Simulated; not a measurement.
`[CH3][SnH]([F])[SiH2]F` + `CC(O)(F)S` → `CC(O)(F)[SiH2]F` + `[CH3][SnH]([F])[SH]`  (formal exchange of groups at the Si–Sn bond)

Isolated molecules relaxed with PBE0-D4/def2-TZVP; ΔE leaves out vibrations. CCSD(T)/CBS is the MP2 limit (def2-TZVPP, def2-QZVPP) plus CCSD(T) − MP2 in def2-TZVPP, frozen cores. Functionals use def2-TZVPP. B3LYP here is the variant with VWN-RPA as its local correlation; programs differ in this. def2 core potentials past Kr. For Sn outer-core shells are correlated without core-valence functions, which leaves a few kJ/mol of doubt a bond. Each species was taken in one conformer, which may not be the lowest.

```
             level  ΔE (kJ/mol)  difference from CCSD(T)/CBS
            PBE-D4        -62.9                         12.2
         r2SCAN-D4        -69.8                          5.3
           PBE0-D4        -65.9                          9.2
          B3LYP-D4        -72.4                          2.7
           ωB97X-V        -71.4                          3.7
           ωB97M-V        -74.1                          1.0
            B2PLYP        -74.5                          0.6
               PBE        -62.0                         13.1
            r2SCAN        -69.5                          5.6
              PBE0        -65.1                         10.0
             B3LYP        -71.0                          4.1
     HF/def2-TZVPP        -80.5                         -5.4
    MP2/def2-TZVPP        -77.7                         -2.6
SCS-MP2/def2-TZVPP        -77.1                         -2.0
   CCSD/def2-TZVPP        -75.1                          0.0
CCSD(T)/def2-TZVPP        -74.3                          0.8
     HF/def2-QZVPP        -81.3                         -6.2
    MP2/def2-QZVPP        -78.4                         -3.3
SCS-MP2/def2-QZVPP        -78.0                         -2.9
      HF/CBS(def2)        -81.4                         -6.3
     MP2/CBS(def2)        -78.4                         -3.3
    CCSD/CBS(def2)        -75.9                         -0.8
       CCSD(T)/CBS        -75.1                            0
```

Largest T1 diagnostic among the species: 0.013.

From PBE to PBE0 (25 % exact exchange), in def2-TZVPP and without D4, ΔE moves by −3.1 kJ/mol.

CCSD(T)/CBS has its own doubt, a few kJ/mol and more with outer-core shells, so smaller differences from it don't rank the levels.

Wall times of runs on species here (9 to 12 atoms): PBE-D4/def2-TZVPP single point (4 runs), 1.7 to 4.4 s each on 2 to 4 threads; B3LYP-D4/def2-TZVPP single point (4 runs), 2.9 to 8.5 s each on 2 to 4 threads; B97M-V/def2-TZVPP single point, 5.5 s on 4 threads; wB97M-V/def2-TZVPP single point (4 runs), 7 to 18 s each on 2 to 4 threads; PBE0-D4/def2-TZVP relaxation (4 runs), 19 to 33 s each on 2 to 4 threads, plus one NVIDIA H100 GPU for one of the runs; PBE0-D4/def2-TZVP vibrational analysis, 2.5 min on 4 threads. They ran on AMD EPYC 7R13 or Arm Neoverse V2 (where recorded). Some hosts and some GPUs were shared with other jobs. The program was a development build.
